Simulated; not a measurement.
Results of a calculation; reference values are marked as such.
Task: The livermorium anion Lv-, 117 electrons, occupied as [Rn] 5f14 6d10 7s2 7p5. Code: a radial shooting solver on a logarithmic mesh with Libxc functionals. Model: scalar-relativistic Kohn-Sham, PBE, spin-unpolarised, spherical densities, finite nucleus; Fermi nuclear charge, rms radius 6.12 fm (estimated from 0.836 A^(1/3) + 0.57 fm); hard spherical wall at 1.5 bohr. Some entries of the table are withheld. Estimate them.

orbital,occ.,eigenvalue (Ry),<r> (bohr)
1s,2,-15559.83,0.009133
2s,2,-3210.440,0.03842
2p,6,-2339.688,0.03967
3s,2,-854.5666,0.1009
3p,6,-623.6019,0.1119
3d,10,-493.7971,0.1038
4s,2,-236.1264,0.2154
4p,6,-161.7136,0.2453
4d,10,-112.5154,0.2540
4f,14,-68.13715,0.2406
5s,2,-51.87963,(1)
5p,6,-27.39995,0.5019
5d,10,-9.74759,0.5723
6s,2,-0.05789,0.8347
5f,14,6.04280,0.6704
6p,6,7.55108,0.9178
6d,10,14.96471,0.9445
6f,0,23.67780,0.9137
7s,2,24.31098,0.9352
7p,5,34.15707,0.9127
7d,0,43.37167,(2)

Result: 
(1) 5s <r> (bohr): 0.4256
(2) 7d <r> (bohr): 0.8892

Cost: the run behind this needed 0.2 s of wall time on one thread (processor not recorded).
